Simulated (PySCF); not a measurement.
PySCF input for C3H8BFO, SMILES CCB(CO)F, r2SCAN/def2-TZVP. Coordinates come from a r2SCAN-D4/def2-SVP optimisation. This is a generated structure with no PubChem entry under its InChIKey; it may be hypothetical. Other conformers were not sampled.

```python
import numpy as np
from pyscf import gto, scf, dft, lo
from pyscf.data import radii
from pyscf.prop.polarizability import rks as pol

mol = gto.M(
    atom='''
    C     2.41416172   -0.32472734    0.12170025
    C     0.94675892   -0.72572292   -0.00893768
    B    -0.10674538    0.42560667    0.11684121
    F     0.28874473    1.65445967    0.47660640
    C    -1.64550059    0.22758757   -0.15244422
    O    -2.03740476   -1.06522168   -0.59216782
    H     2.70065706    0.39282695   -0.66338563
    H     2.61047447    0.16520195    1.08826352
    H     3.09008404   -1.19038397    0.04182648
    H     0.73968317   -1.25303934   -0.96065477
    H     0.67858000   -1.48225115    0.75987136
    H    -2.23132791    0.57261379    0.73148986
    H    -1.93502164    0.93822977   -0.95091111
    H    -1.71138721   -1.70241875    0.05526907
    ''',
    basis='def2-TZVP',
    charge=0,
    spin=0,
    max_memory=1600,
    verbose=4,
)
mf = dft.RKS(mol, xc='r2scan').density_fit(auxbasis='def2-universal-jkfit')
mf.grids.level = 4
mf.conv_tol = 1e-10
mf.max_cycle = 100
mf.kernel()
mf.analyze()

# [left out here: the lines that compute and print the populations, bond orders and multipoles]
```

It prints:

```
[...]
MO #207 energy= 5.55160792026694   occ= 0
MO #208 energy= 5.83199647970397   occ= 0
MO #209 energy= 5.87756010819948   occ= 0
MO #210 energy= 6.04794536161903   occ= 0
MO #211 energy= 6.35835961089307   occ= 0
MO #212 energy= 6.5141941580392    occ= 0
MO #213 energy= 6.77677213291719   occ= 0
MO #214 energy= 6.83753170110065   occ= 0
MO #215 energy= 6.97684239317355   occ= 0
MO #216 energy= 6.97767966670862   occ= 0
MO #217 energy= 7.06951837455199   occ= 0
MO #218 energy= 7.11604930217694   occ= 0
MO #219 energy= 7.13120463625009   occ= 0
MO #220 energy= 7.2265450393361    occ= 0
MO #221 energy= 7.26789243846645   occ= 0
MO #222 energy= 7.32248579856757   occ= 0
MO #223 energy= 7.48804051155314   occ= 0
MO #224 energy= 8.45496674944432   occ= 0
MO #225 energy= 8.55843824137381   occ= 0
MO #226 energy= 8.86121848718455   occ= 0
MO #227 energy= 9.00601366510508   occ= 0
MO #228 energy= 9.04667482700535   occ= 0
MO #229 energy= 15.4357433607191   occ= 0
MO #230 energy= 22.315547460915    occ= 0
MO #231 energy= 22.3869282752055   occ= 0
MO #232 energy= 22.5321336644974   occ= 0
MO #233 energy= 43.8633920854877   occ= 0
MO #234 energy= 57.2355177190698   occ= 0
 ** Mulliken pop on meta-lowdin orthogonal AOs  **
 ** Mulliken pop  **
pop of  0 C 1s            1.99990
pop of  0 C 2s            1.03659
pop of  0 C 3s            0.00230
pop of  0 C 4s            0.00093
pop of  0 C 5s            0.00002
pop of  0 C 2px           1.02802
pop of  0 C 2py           1.12000
pop of  0 C 2pz           1.12982
pop of  0 C 3px           0.00302
pop of  0 C 3py           0.00236
pop of  0 C 3pz           0.00182
pop of  0 C 4px           0.00046
pop of  0 C 4py           0.00039
pop of  0 C 4pz           0.00023
pop of  0 C 3dxy          0.00078
pop of  0 C 3dyz          0.00095
pop of  0 C 3dz^2         0.00086
pop of  0 C 3dxz          0.00016
pop of  0 C 3dx2-y2       0.00078
pop of  0 C 4dxy          0.00040
pop of  0 C 4dyz          0.00019
pop of  0 C 4dz^2         0.00016
pop of  0 C 4dxz          0.00016
pop of  0 C 4dx2-y2       0.00008
pop of  0 C 4f-3          0.00019
pop of  0 C 4f-2          0.00002
pop of  0 C 4f-1          0.00100
pop of  0 C 4f+0          0.00015
pop of  0 C 4f+1          0.00011
pop of  0 C 4f+2          0.00004
pop of  0 C 4f+3          0.00052
pop of  1 C 1s            1.99991
pop of  1 C 2s            1.01784
pop of  1 C 3s            0.00187
pop of  1 C 4s            0.00099
pop of  1 C 5s            0.00003
pop of  1 C 2px           1.05655
pop of  1 C 2py           1.15462
pop of  1 C 2pz           1.09360
pop of  1 C 3px           0.00276
pop of  1 C 3py           0.00172
pop of  1 C 3pz           0.00159
pop of  1 C 4px           0.00054
pop of  1 C 4py           0.00051
pop of  1 C 4pz           0.00046
pop of  1 C 3dxy          0.00090
pop of  1 C 3dyz          0.00058
pop of  1 C 3dz^2         0.00057
pop of  1 C 3dxz          0.00067
pop of  1 C 3dx2-y2       0.00039
pop of  1 C 4dxy          0.00022
pop of  1 C 4dyz          0.00028
pop of  1 C 4dz^2         0.00021
pop of  1 C 4dxz          0.00016
pop of  1 C 4dx2-y2       0.00043
pop of  1 C 4f-3          0.00032
pop of  1 C 4f-2          0.00002
pop of  1 C 4f-1          0.00089
pop of  1 C 4f+0          0.00016
pop of  1 C 4f+1          0.00013
pop of  1 C 4f+2          0.00006
pop of  1 C 4f+3          0.00044
pop of  2 B 1s            1.99971
pop of  2 B 2s            0.77410
pop of  2 B 3s            0.00549
pop of  2 B 4s            0.00019
pop of  2 B 5s            0.00063
pop of  2 B 2px           0.80976
pop of  2 B 2py           0.58362
pop of  2 B 2pz           0.32928
pop of  2 B 3px           0.00793
pop of  2 B 3py           0.01312
pop of  2 B 3pz           0.00413
pop of  2 B 4px           0.00088
pop of  2 B 4py           0.00149
pop of  2 B 4pz           0.00033
pop of  2 B 3dxy          0.00253
pop of  2 B 3dyz          0.00237
pop of  2 B 3dz^2         0.00115
pop of  2 B 3dxz          0.00070
pop of  2 B 3dx2-y2       0.00197
pop of  2 B 4dxy          0.00081
pop of  2 B 4dyz          0.00050
pop of  2 B 4dz^2         0.00027
pop of  2 B 4dxz          0.00030
pop of  2 B 4dx2-y2       0.00098
pop of  2 B 4f-3          0.00032
pop of  2 B 4f-2          0.00028
pop of  2 B 4f-1          0.00039
pop of  2 B 4f+0          0.00034
pop of  2 B 4f+1          0.00037
pop of  2 B 4f+2          0.00026
pop of  2 B 4f+3          0.00056
pop of  3 F 1s            1.99996
pop of  3 F 2s            1.77785
pop of  3 F 3s            0.00252
pop of  3 F 4s            0.00068
pop of  3 F 5s            0.00001
pop of  3 F 2px           1.91586
pop of  3 F 2py           1.76188
pop of  3 F 2pz           1.82288
pop of  3 F 3px           0.00406
pop of  3 F 3py           0.00062
pop of  3 F 3pz           0.00038
pop of  3 F 4px           0.00026
pop of  3 F 4py           0.00040
pop of  3 F 4pz           0.00029
pop of  3 F 3dxy          0.00172
pop of  3 F 3dyz          0.00177
pop of  3 F 3dz^2         0.00096
pop of  3 F 3dxz          0.00027
pop of  3 F 3dx2-y2       0.00235
pop of  3 F 4dxy          0.00022
pop of  3 F 4dyz          0.00022
pop of  3 F 4dz^2         0.00014
pop of  3 F 4dxz          0.00003
pop of  3 F 4dx2-y2       0.00034
pop of  3 F 4f-3          0.00008
pop of  3 F 4f-2          0.00003
pop of  3 F 4f-1          0.00005
pop of  3 F 4f+0          0.00003
pop of  3 F 4f+1          0.00001
pop of  3 F 4f+2          0.00005
pop of  3 F 4f+3          0.00011
pop of  4 C 1s            1.99991
pop of  4 C 2s            1.01108
pop of  4 C 3s            0.00302
pop of  4 C 4s            0.00120
pop of  4 C 5s            0.00008
pop of  4 C 2px           1.16528
pop of  4 C 2py           0.83618
pop of  4 C 2pz           1.09193
pop of  4 C 3px           0.00338
pop of  4 C 3py           0.00540
pop of  4 C 3pz           0.00360
pop of  4 C 4px           0.00035
pop of  4 C 4py           0.00082
pop of  4 C 4pz           0.00044
pop of  4 C 3dxy          0.00251
pop of  4 C 3dyz          0.00305
pop of  4 C 3dz^2         0.00110
pop of  4 C 3dxz          0.00041
pop of  4 C 3dx2-y2       0.00220
pop of  4 C 4dxy          0.00039
pop of  4 C 4dyz          0.00027
pop of  4 C 4dz^2         0.00018
pop of  4 C 4dxz          0.00036
pop of  4 C 4dx2-y2       0.00013
pop of  4 C 4f-3          0.00022
pop of  4 C 4f-2          0.00007
pop of  4 C 4f-1          0.00045
pop of  4 C 4f+0          0.00008
pop of  4 C 4f+1          0.00047
pop of  4 C 4f+2          0.00051
pop of  4 C 4f+3          0.00050
pop of  5 O 1s            1.99995
pop of  5 O 2s            1.64854
pop of  5 O 3s            0.00496
pop of  5 O 4s            0.00058
pop of  5 O 5s            0.00004
pop of  5 O 2px           1.86363
pop of  5 O 2py           1.28611
pop of  5 O 2pz           1.70127
pop of  5 O 3px           0.00653
pop of  5 O 3py           0.00626
pop of  5 O 3pz           0.00414
pop of  5 O 4px           0.00029
pop of  5 O 4py           0.00008
pop of  5 O 4pz           0.00038
pop of  5 O 3dxy          0.00117
pop of  5 O 3dyz          0.00270
pop of  5 O 3dz^2         0.00221
pop of  5 O 3dxz          0.00320
pop of  5 O 3dx2-y2       0.00134
pop of  5 O 4dxy          0.00005
pop of  5 O 4dyz          0.00008
pop of  5 O 4dz^2         0.00013
pop of  5 O 4dxz          0.00026
pop of  5 O 4dx2-y2       0.00010
pop of  5 O 4f-3          0.00010
pop of  5 O 4f-2          0.00010
pop of  5 O 4f-1          0.00013
pop of  5 O 4f+0          0.00008
pop of  5 O 4f+1          0.00007
pop of  5 O 4f+2          0.00020
pop of  5 O 4f+3          0.00020
pop of  6 H 1s            0.87920
pop of  6 H 2s            0.00394
pop of  6 H 3s            0.00213
pop of  6 H 2px           0.00015
pop of  6 H 2py           0.00034
pop of  6 H 2pz           0.00034
pop of  7 H 1s            0.87888
pop of  7 H 2s            0.00405
pop of  7 H 3s            0.00216
pop of  7 H 2px           0.00012
pop of  7 H 2py           0.00023
pop of  7 H 2pz           0.00049
pop of  8 H 1s            0.88063
pop of  8 H 2s            0.00387
pop of  8 H 3s            0.00208
pop of  8 H 2px           0.00036
pop of  8 H 2py           0.00039
pop of  8 H 2pz           0.00008
pop of  9 H 1s            0.85817
pop of  9 H 2s            0.00438
pop of  9 H 3s            0.00223
pop of  9 H 2px           0.00017
pop of  9 H 2py           0.00030
pop of  9 H 2pz           0.00048
pop of  10 H 1s           0.87104
pop of  10 H 2s           0.00349
pop of  10 H 3s           0.00197
pop of  10 H 2px          0.00016
pop of  10 H 2py          0.00047
pop of  10 H 2pz          0.00035
pop of  11 H 1s           0.88062
pop of  11 H 2s           0.00454
pop of  11 H 3s           0.00233
pop of  11 H 2px          0.00049
pop of  11 H 2py          0.00025
pop of  11 H 2pz          0.00049
pop of  12 H 1s           0.85101
pop of  12 H 2s           0.00505
pop of  12 H 3s           0.00239
pop of  12 H 2px          0.00030
pop of  12 H 2py          0.00029
pop of  12 H 2pz          0.00045
pop of  13 H 1s           0.64922
pop of  13 H 2s           0.00712
pop of  13 H 3s           0.00551
pop of  13 H 2px          0.00213
pop of  13 H 2py          0.00077
pop of  13 H 2pz          0.00137
 [note: PySCF takes these on meta-Lowdin orbitals]
 ** Mulliken atomic charges  **
charge of    0C =     -0.33242
charge of    1C =     -0.33942
charge of    2B =      0.45525
charge of    3F =     -0.29603
charge of    4C =     -0.13558
charge of    5O =     -0.53487
charge of    6H =      0.11390
charge of    7H =      0.11408
charge of    8H =      0.11258
charge of    9H =      0.13429
charge of   10H =      0.12252
charge of   11H =      0.11129
charge of   12H =      0.14053
charge of   13H =      0.33389
Dipole moment(X, Y, Z, Debye):  0.65673, -0.90340,  0.92118
Mulliken charges [-0.3016 -0.3051  0.2936 -0.2677 -0.0416 -0.4544  0.1094  0.1094  0.1075
  0.1376  0.1023  0.098   0.1111  0.3014] spin [0. 0. 0. 0. 0. 0. 0. 0. 0. 0. 0. 0. 0. 0.]
lowdin charges [-0.2945 -0.2458 -0.6489  0.3255 -0.2937 -0.03    0.1251  0.1249  0.117
  0.1727  0.1687  0.1453  0.1615  0.1722] spin [0. 0. 0. 0. 0. 0. 0. 0. 0. 0. 0. 0. 0. 0.]
meta_lowdin charges [-0.3324 -0.3394  0.4553 -0.296  -0.1356 -0.5349  0.1139  0.1141  0.1126
  0.1343  0.1225  0.1113  0.1405  0.3339] spin [0. 0. 0. 0. 0. 0. 0. 0. 0. 0. 0. 0. 0. 0.]
IAO charges [-0.4148 -0.439   0.5455 -0.315  -0.2275 -0.5571  0.1428  0.1429  0.1421
  0.1644  0.1512  0.1394  0.1718  0.3532] spin [0. 0. 0. 0. 0. 0. 0. 0. 0. 0. 0. 0. 0. 0.]
bond order C1-C2: Mayer 0.971, Wiberg (Lowdin) 1.271
bond order C1-B3: Mayer 0.010, Wiberg (Lowdin) 0.197
bond order C2-B3: Mayer 1.048, Wiberg (Lowdin) 1.246
bond order B3-F4: Mayer 1.182, Wiberg (Lowdin) 2.026
bond order C2-C5: Mayer -0.032, Wiberg (Lowdin) 0.120
bond order B3-C5: Mayer 1.039, Wiberg (Lowdin) 1.236
bond order F4-C5: Mayer -0.003, Wiberg (Lowdin) 0.101
bond order B3-O6: Mayer 0.029, Wiberg (Lowdin) 0.158
bond order C5-O6: Mayer 0.961, Wiberg (Lowdin) 1.555
bond order C1-H7: Mayer 0.979, Wiberg (Lowdin) 0.902
bond order C1-H8: Mayer 0.974, Wiberg (Lowdin) 0.902
bond order C1-H9: Mayer 0.978, Wiberg (Lowdin) 0.910
bond order C2-H10: Mayer 0.934, Wiberg (Lowdin) 0.789
bond order B3-H10: Mayer 0.030, Wiberg (Lowdin) 0.133
bond order C2-H11: Mayer 0.920, Wiberg (Lowdin) 0.784
bond order B3-H11: Mayer 0.044, Wiberg (Lowdin) 0.140
bond order B3-H12: Mayer 0.029, Wiberg (Lowdin) 0.131
bond order C5-H12: Mayer 0.931, Wiberg (Lowdin) 0.829
bond order B3-H13: Mayer 0.033, Wiberg (Lowdin) 0.134
bond order C5-H13: Mayer 0.934, Wiberg (Lowdin) 0.819
bond order O6-H14: Mayer 0.900, Wiberg (Lowdin) 1.023
dipole / D [ 0.6567 -0.9034  0.9212] traceless quadrupole (Buckingham) / D A [[-3.2734 -3.5743 -4.6739]
 [-3.5743  0.8558 -5.1568]
 [-4.6739 -5.1568  2.4176]]
ESP charges [-0.4356  0.2155  0.3484 -0.2997  0.0384 -0.5892  0.1129  0.1069  0.0952
 -0.0393 -0.0325  0.0253  0.0945  0.3593]
Isotropic polarizability 54.961332913
Polarizability anisotropy 13.8407579612
 [note: both in bohr^3; PySCF takes this anisotropy from the diagonal elements alone; the tensor is not diagonal in this frame, so the full anisotropy is somewhat larger]
```

The calculation finished and met its thresholds.

Cost: around 9 core-minutes (rough).
